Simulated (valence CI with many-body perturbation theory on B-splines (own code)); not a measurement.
## Sensitivity of CI+MBPT for Ts XIV

Computed by valence CI with perturbative core correlation (CI+MBPT): four valence electrons over a frozen Dirac-Fock core [Rn] 5f14, a basis of 6 s, 6 p, 5 d, 5 f, 1 g functions for each j, with the one-electron correlation potential Σ1, the two-electron term Σ2, the three-electron term Σ3, Breit, model QED; selected CI, second order for the rest, scaled by the run's own slope (own B-spline code, finite nucleus).

No measured spectrum was set against this ion. As an estimate, terms of the open shell hold to 2 to 4 % of their energy, and close levels can change places. Only levels of the ground parity were solved; by the run's estimate the other parity begins above the list, which can be wrong where configurations are misplaced. The start configuration was taken from a lighter ion of the sequence.

The reference run has the lowest level (6d3/2^4) J=0 and an ionisation energy of 229.455 eV. Its largest variational space holds 9994 state functions.

Levels are named by their leading jj configuration (3d3/2^4 stands for four electrons in 3d with j = 3/2), which in mixed levels can hold well under half, so a name can repeat and another be missing. Letters in brackets count levels of one name in rising energy.

Changed runs:
A. correlating orbitals by l 3 3 3 3 1 → 4 4 3 0 0; hole-hole ladder in Σ2 on → off
B. lowest core n in screening and Σ2 5 → 1
C. cutoff of virtual states (hartree) 27378 → 1920
D. start configuration 6d4 → 6s4 (bad on purpose)

Excitation energies of the reference run in cm⁻¹, and shifts in cm⁻¹:

```
                    Level  Reference       A       B       C
      (6d3/2^3 6d5/2) J=1      55228    -879     -62     -11
      (6d3/2^3 6d5/2) J=4      71282     +99     -72     -11
      (6d3/2^3 6d5/2) J=2      71836    +150     -79     -12
      (6d3/2^3 6d5/2) J=3      76371    +408     -84     -12
(6d3/2^2 6d5/2^2) J=0 [a]     122105    -420    -122     -22
(6d3/2^2 6d5/2^2) J=2 [a]     122550    -278    -126     -22
(6d3/2^2 6d5/2^2) J=4 [a]     126225    -705    -130     -22
(6d3/2^2 6d5/2^2) J=3 [a]     127279    -424    -136     -22
    (6d3/2^2 6d5/2^2) J=5     133613    -209    -136     -22
    (6d3/2^2 6d5/2^2) J=1     136208    +574    -139     -23
    (6d3/2^2 6d5/2^2) J=6     138383     -29    -138     -22
(6d3/2^2 6d5/2^2) J=3 [b]     141660   +1070    -147     -22
   Ionisation energy (eV)    229.455  -0.249  -0.034  -0.007
```

Run D: It gave no result: a shell was given more electrons than it holds. The program said: "a valence shell holds more than 4l+2 electrons".

Time and hardware: 4 of the runs behind this needed 54 s to 4.1 min of wall time each, on one thread of Arm Neoverse V2. The hosts were shared, so the times are rough.
